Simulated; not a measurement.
Os IV, configuration [Xe] 4f14 5d5 (the NIST ground configuration).

Calculated with a radial shooting solver on a logarithmic mesh with Libxc functionals: scalar-relativistic Kohn-Sham, PBEsol, spin-unpolarised, spherical densities, finite nucleus; Fermi nuclear charge, rms radius 5.4126 fm.

Energy parts (eV):
| part | energy |
|---|---|
| total | -469226.26 |
| kinetic | 519818.16 |
| electron-nucleus | -1160614.61 |
| Hartree | 180612.27 |
| exchange-correlation | -9042.07 |

Orbitals (lengths in bohr, moments of r in powers of bohr; r(max) is where P^2 peaks):
| orbital | occ. | eigenvalue (eV) | r(max) |
|---|---|---|---|
| 1s | 2 | -73850.35 | 0.01103 |
| 2s | 2 | -12888.60 | 0.06342 |
| 2p | 6 | -11231.53 | 0.05220 |
| 3s | 2 | -3022.920 | 0.1788 |
| 3p | 6 | -2536.125 | 0.1774 |
| 3d | 10 | -1991.093 | 0.1444 |
| 4s | 2 | -661.9519 | 0.4049 |
| 4p | 6 | -502.2020 | 0.4252 |
| 4d | 10 | -303.6163 | 0.4346 |
| 4f | 14 | -82.9044 | 0.4053 |
| 5s | 2 | -122.2284 | 0.9128 |
| 5p | 6 | -81.3138 | 1.029 |
| 5d | 5 | -35.0173 | 1.321 |
| 6s | 0 | -30.3767 | 2.219 |
| 6p | 0 | -21.9164 | 2.695 |

The highest occupied level is 5d at -35.017 eV. The density falls to 0.001 e/bohr^3 at r = 3.40 bohr. For comparison, the ionisation energy in NIST's Atomic Spectra Database is 41 eV (theoretical). In exact Kohn-Sham theory the highest level is minus the ionisation energy, but local and semilocal functionals leave it too shallow, through self-interaction and a potential that decays too fast; potentials with the right tail come closer. Summed over all electrons, <r^2> = 37.00 bohr^2, which gives a Langevin (diamagnetic) susceptibility term of -29.3 x 10^-6 cm^3/mol. The electron density at the nucleus is 1.787e+06 e/bohr^3 (large components only).

Beside tabulated values, note that spin-unpolarised runs miss the spin-polarisation part of the exchange energy of open shells.

The run behind this took 0.16 s of wall time on one thread (processor not recorded).
